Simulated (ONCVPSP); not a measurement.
# Building the ONCV potential for protactinium (Wu-Cohen, scalar-relativistic).

Pa (Z = 91), optimised norm-conserving Vanderbilt (ONCV), made with ONCVPSP 4.0.1 (Wu-Cohen, scalar-relativistic). Core [Xe] 4f14 5d10, reference 5f1.5 6s2 6p6 6d1.5 7s2. Waves: 6s+7s: rc 2.40 bohr, ncon 4, nbas 9, qcut 6.3 1/bohr, 2 projectors; 6p: rc 2.75 bohr, ncon 5, nbas 9, qcut 5.4 1/bohr, 3 projectors, debl 3.5 Ha; 6d: rc 4.00 bohr, ncon 3, nbas 8, qcut 3.1 1/bohr, 2 projectors, debl 3.3 Ha; 5f: rc 1.40 bohr, ncon 4, nbas 7, qcut 7.6 1/bohr, 2 projectors, debl 0.8 Ha. Local part: polynomial inside 0.95 bohr (lpopt 5, dvloc0 2 Ha). Core correction: Teter function, fcfact 6, rcfact 1.

All-electron outer shells of the reference configuration (Wu-Cohen, scalar-relativistic, ld1.x):

| shell | level (eV) | outermost node (bohr) | outermost maximum (bohr) |
| --- | --- | --- | --- |
| 5d | -95.05 | 0.43 | 0.81 |
| 6s | -47.01 | 0.80 | 1.39 |
| 6p | -23.37 | 0.90 | 1.65 |
| 7s | -4.38 | 1.78 | 3.50 |
| 5f | -3.68 | 0.45 | 1.11 |
| 6d | -2.75 | 1.10 | 2.40 |

(1) Estimate the cutoffs (Ha) at which the residual kinetic energy of the hardest occupied pseudo-wave falls to 1 and 0.1 mHa per electron.

(2) What does a ghost test show?

(3) Which valence shell sets the plane-wave cutoff?

(4) Tests: 5f2 6s2 6p6 6d1 7s2; 5f2 6s2 6p6 6d1 7s1; 5f2 6s2 6p6 6d1 7s0; 5f2 6s2 6p6 6d2 7s0. Which has the largest error in its energy relative to the reference configuration, and how large is it?

Results:

(1) 95 Ha and 110 Ha.

(2) Ghosts flagged at negative energy: s at -476.1 eV, p at -40.8 eV, d at -79.6 eV; GHOST(+) flagged for d at 87.9 eV, s at 115.6 eV. A true bound ghost makes a file unfit for plane-wave use.

(3) 5f: 95 Ha for 1 mHa per electron, against 12 Ha for 6s.

(4) 5f2 6s2 6p6 6d1 7s0, with -92 meV (all-electron minus pseudo) on +18.15 eV.

The ONCVPSP run behind this took 5.9 s (wall time) on one thread (processor not recorded).
